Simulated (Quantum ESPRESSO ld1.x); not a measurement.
Values are calculated unless marked as measured or tabulated.
Species: the americium ion Am13+. Configuration: [Hg] 6p2. Level of theory: Dirac Kohn-Sham, PBEsol, spin-unpolarised, spherical densities, point nucleus; open shells fill j = l - 1/2 first (ld1.x of Quantum ESPRESSO 7.5).

Normalised radial functions P(r) = r R(r) (large component), r in bohr:

r	5s1/2	6p1/2
0.002534	0.2710	0.0404
0.003904	0.3055	0.0619
0.005965	0.3005	0.0946
0.009188	0.2160	0.1424
0.01404	0.0200	0.1986
0.02163	-0.2688	0.2363
0.03305	-0.4605	0.1883
0.0509	-0.2363	-0.0181
0.07778	0.4075	-0.2839
0.1198	0.5680	-0.2229
0.1831	-0.4531	0.2944
0.282	-0.7730	0.3258
0.4344	0.8880	-0.5105
0.6637	1.4833	-0.3291
1.022	0.5051	0.9182
1.562	0.0412	0.8693
2.406	0.0004	0.1625
3.677	0.0000	0.0046

5s1/2: eigenvalue -576.37 eV, 4 radial nodes at r = 0.0145, 0.0603, 0.157, 0.354 bohr, <r> = 0.621 bohr, 90 % of the charge inside 0.874 bohr. 6p1/2: eigenvalue -218.09 eV, 4 radial nodes at r = 0.0495, 0.147, 0.338, 0.744 bohr, <r> = 1.27 bohr, 90 % of the charge inside 1.77 bohr.

Time and hardware: the run behind this took 0.89 s of wall time on one thread (processor not recorded).
